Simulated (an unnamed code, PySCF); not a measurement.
Torsion H5–C1–O2–Se3 in CH5NOSe (SMILES CO[Se]N); at each angle all else is relaxed with GFN2-xTB, and the levels are single points there.
Geometry at 60° (charge 0, multiplicity 1):
```xyz
9

C     -1.504    -0.023     0.345
O     -0.836     0.685    -0.667
Se    -0.053     2.300    -0.248
N      1.653     1.828     0.137
H     -2.333     0.550     0.768
H     -0.829    -0.321     1.154
H     -1.900    -0.921    -0.133
H      1.758     1.271     0.978
H      2.132     1.383    -0.638
```

On the grid 0° to 120°, 120° is the highest and 60° the lowest point at MP2/CBS(cc-pVTZ, cc-pVQZ) + ΔCCSD(T)/cc-pVTZ.

Correlated levels freeze the cores. Filled d and f shells under p-block atoms count as core. CBS(a, b) extrapolates the correlation energy as X⁻³ and adds the Hartree–Fock energy of set b.

Run with the unnamed code (Gaussian orbitals); PySCF for the dispersion terms.

PBE/def2-TZVPP gives 0.87 kcal/mol for the energy at 120° less that at 60°.

Problem. How do the other levels lie against it? Give each less PBE: PBE-D3(BJ)/def2-TZVPP, r2SCAN/def2-TZVPP, B3LYP/def2-TZVPP, wB97M-V/def2-TZVPP, MP2/CBS(cc-pVTZ, cc-pVQZ), MP2/CBS(cc-pVTZ, cc-pVQZ) + ΔCCSD(T)/cc-pVTZ.

Solution. PBE-D3(BJ)/def2-TZVPP 0.04; r2SCAN/def2-TZVPP 0.25; B3LYP/def2-TZVPP 0.04; wB97M-V/def2-TZVPP 0.04; MP2/CBS(cc-pVTZ, cc-pVQZ) 0.17; MP2/CBS(cc-pVTZ, cc-pVQZ) + ΔCCSD(T)/cc-pVTZ 0.14 kcal/mol. 6 of 6 lie above PBE; the widest gap is to r2SCAN/def2-TZVPP.

The unnamed code is an electronic-structure program.
